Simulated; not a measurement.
At2+, 83 electrons, occupied as [Xe] 4f13 5d10 6s2 6p4 (not the ground configuration).

Calculated with a radial shooting solver on a logarithmic mesh with Libxc functionals: Dirac Kohn-Sham, PBE, spin-unpolarised, spherical densities, finite nucleus; open shells are shared between the two j in proportion to 2j + 1; Fermi nuclear charge, rms radius 5.5391 fm.

Energy parts (hartree):
total: -22911.1057
kinetic: 27014.2801
electron-nucleus: -58151.8872
Hartree: 8640.1176
exchange-correlation: -413.6162

Orbitals (lengths in bohr, moments of r in powers of bohr):
orbital     occ.  eigenvalue (hartree)      <r^2>      <r>   <1/r>  small-component weight
1s1/2          2             -3517.416  0.0003254  0.01529   107.1                1.06e-01
2s1/2          2             -638.4628   0.004856  0.06360   26.67                2.46e-02
2p1/2          2             -614.3637   0.003395  0.05196   26.63                2.48e-02
2p3/2          4             -518.8397   0.004572  0.06126   20.80                2.15e-02
3s1/2          2             -157.0719    0.03142   0.1653   9.766                8.34e-03
3p1/2          2             -146.0833    0.02844   0.1559   9.680                8.30e-03
3p3/2          4             -124.5490    0.03469   0.1728   8.150                7.36e-03
3d3/2          4             -106.5400    0.02633   0.1498   8.050                7.24e-03
3d5/2          6             -102.0128    0.02801   0.1549   7.718                7.00e-03
4s1/2          2             -38.15298     0.1483   0.3623   4.175                2.94e-03
4p1/2          2             -33.31631     0.1494   0.3622   4.068                2.84e-03
4p3/2          4             -27.89531     0.1788   0.3968   3.541                2.48e-03
4d3/2          4             -20.02705     0.1825   0.3978   3.353                2.28e-03
4d5/2          6             -19.01099     0.1923   0.4086   3.237                2.19e-03
4f5/2    5.57143              -8.77347     0.1980   0.4091   2.937                1.85e-03
4f7/2    7.42857              -8.52841     0.2034   0.4147   2.893                1.81e-03
5s1/2          2              -7.94878     0.6804   0.7798   1.796                8.63e-04
5p1/2          2              -6.19197     0.7594   0.8218   1.682                7.76e-04
5p3/2          4              -5.04741     0.9181   0.9036   1.488                6.59e-04
5d3/2          4              -2.50967      1.288    1.062   1.243                4.78e-04
5d5/2          6              -2.35201      1.370    1.095   1.200                4.53e-04
6s1/2          2              -1.46372      3.739    1.829  0.7135                1.77e-04
6p1/2    1.33333              -1.02494      4.935    2.095  0.6154                1.33e-04
6p3/2    2.66667              -0.87023      6.102    2.331  0.5454                1.08e-04

The highest occupied level is 6p3/2 at -23.680 eV. The electron density at the nucleus is 3.504e+06 e/bohr^3.

Time and hardware: the run behind this needed 0.23 s on one thread (processor not recorded).
